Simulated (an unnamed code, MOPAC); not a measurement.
(C2H5GeO1.5)8 cube, neutral singlet in the gas phase. 

Cartesian coordinates (Å):
```xyz
76

Ge     2.4508    -0.2631     1.8042
Ge     0.0867     2.1697     1.8336
Ge    -2.3442    -0.2143     1.7848
Ge     0.0281    -2.6412     1.7416
Ge     2.4684    -0.2044    -1.5975
Ge     0.0897     2.2304    -1.5554
Ge    -2.3353    -0.1471    -1.6040
Ge     0.0546    -2.5728    -1.6559
O      1.5440     1.2196     2.1981
O      1.4948    -1.7193     2.1590
O      2.9831    -0.2419     0.1059
O     -1.3895     1.2359     2.1760
O      0.0954     2.7441     0.1466
O     -1.4343    -1.7014     2.1323
O     -2.8837    -0.1765     0.0869
O      0.0423    -3.1366     0.0347
O      1.5404     1.2740    -1.9449
O      1.5386    -1.6617    -2.0198
O     -1.3901     1.3218    -1.9478
O     -1.3985    -1.6071    -2.0069
C      4.0470    -0.2710     2.9187
C      4.9234     0.9620     2.6845
H      4.5861    -1.2143     2.6950
H      3.6963    -0.3377     3.9690
H      5.8238     0.9473     3.3326
H      5.2661     1.0169     1.6312
H      4.3657     1.8956     2.8996
C      0.0593     3.7471     2.9744
C     -1.1724     4.6209     2.7242
H      1.0038     4.2944     2.7767
H      0.1068     3.3835     4.0213
H     -1.1699     5.5194     3.3750
H     -1.2113     4.9650     1.6710
H     -2.1088     4.0615     2.9238
C     -3.9410    -0.1782     2.8979
C     -4.8037     1.0585     2.6341
H     -3.5945    -0.2273     3.9506
H     -4.4900    -1.1198     2.6917
H     -5.7132     1.0603     3.2696
H     -4.2430     1.9918     2.8443
H     -5.1294     1.1002     1.5753
C      0.0069    -4.2333     2.8614
C      0.0139    -3.8893     4.3530
H      0.8897    -4.8379     2.5690
H     -0.8944    -4.8115     2.5716
H      0.0022    -4.8049     4.9794
H      0.9156    -3.3041     4.6239
H     -0.8707    -3.2797     4.6270
C      4.0767    -0.1505    -2.6934
C      4.9229     1.0961    -2.4234
H      3.7401    -0.2038    -3.7490
H      4.6340    -1.0861    -2.4822
H      5.8307     1.1149    -3.0610
H      4.3475     2.0220    -2.6250
H      5.2528     1.1364    -1.3654
C      0.1233     3.8115    -2.6913
C      0.2146     3.4548    -4.1772
H      0.9870     4.4218    -2.3565
H     -0.7940     4.3899    -2.4576
H      0.2448     4.3651    -4.8108
H      1.1262     2.8613    -4.3905
H     -0.6565     2.8487    -4.4993
C     -3.8956    -0.1244    -2.7683
C     -3.5129    -0.1076    -4.2504
H     -4.4926     0.7657    -2.4820
H     -4.4974    -1.0182    -2.5046
H     -4.4119    -0.1032    -4.9005
H     -2.9112     0.7899    -4.4994
H     -2.9060    -0.9963    -4.5168
C     -0.0040    -4.1512    -2.7936
C     -1.2548    -4.9981    -2.5464
H      0.9287    -4.7175    -2.5939
H      0.0534    -3.7886    -3.8404
H     -1.2729    -5.8939    -3.2008
H     -1.3009    -5.3455    -1.4947
H     -2.1778    -4.4161    -2.7429
```
Charge 0, spin multiplicity 1.

All levels are single points at this geometry (PBE-D3(BJ)/def2-SVP); Pople sets use spherical d functions. Orbital energies aren't observables, and empty levels follow the basis.

| level | HOMO (eV) | LUMO (eV) | gap (eV) | dipole (D) | vertical IE, Delta-SCF (eV) |
|---|---|---|---|---|---|
| PBE-D3(BJ)/def2-SVP in the unnamed code | -6.23 | -1.22 | 5.01 | 0.06 | 7.96 |
| PBE0-D3(BJ)/def2-SVP in the unnamed code | -8.02 | -0.39 | 7.63 | 0.05 | – |
| AM1 in MOPAC | -10.18 | -1.43 | 8.75 | 0.26 | – |
| PM3 in MOPAC | -8.72 | 0.78 | 9.51 | 0.01 | – |
| PM6 in MOPAC | -9.53 | -0.10 | 9.42 | 0.08 | – |
| PM7 in MOPAC | -7.92 | 0.65 | 8.57 | 0.32 | – |

The unnamed code is an electronic-structure program.
